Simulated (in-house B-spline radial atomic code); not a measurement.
The outermost shell (largest non-relativistic mean radius) with and without relativity; Dirac values are averaged over j. Computed with a B-spline radial code for spherical atoms: non-relativistic Hartree-Fock and Dirac-Hartree-Fock, averages of the configuration (point nuclei without relativity, finite nuclei with it).

For ions that NIST doesn't list, the configuration is carried over from the isoelectronic series.

```tsv
ion	configuration	outermost shell	radius non-relativistic (bohr)	radius Dirac (bohr)	radius change (%)	level non-relativistic (eV)	level Dirac (eV)	spin-orbit splitting (eV)
N2+	[He] 2s2 2p1	2s	1.1788	1.178	-0.071939	-56.383	-56.423	-
Ni2+	[Ar] 3d8	3d	0.94582	0.95012	0.45466	-38.322	-38.031	0.27476
Kr2+	[Ar] 3d10 4s2 4p4	4p	1.7563	1.7479	-0.47579	-36.609	-36.681	0.82771
Au2+	[Xe] 4f14 5d9	5d	1.4588	1.4813	1.5371	-34.728	-33.502	1.8106
Es2+	[Rn] 5f11	6p	1.7511	1.6098	-8.0697	-41.071	-46.686	15.402
Db2+	[Rn] 5f14 6d2 7s1	7s	3.4531	2.8519	-17.409	-18.683	-23.197	-
Bh2+	[Rn] 5f14 6d4 7s1	7s	3.2766	2.6455	-19.261	-19.782	-25.539	-
Fl2+	[Rn] 5f14 6d10 7s2	7s	2.7728	2.1077	-23.987	-23.869	-34.257	-
```

Cost: 16 timed runs behind this took 0.03 to 2.4 s of wall time each (median 0.45 s), on one thread (processor not recorded).
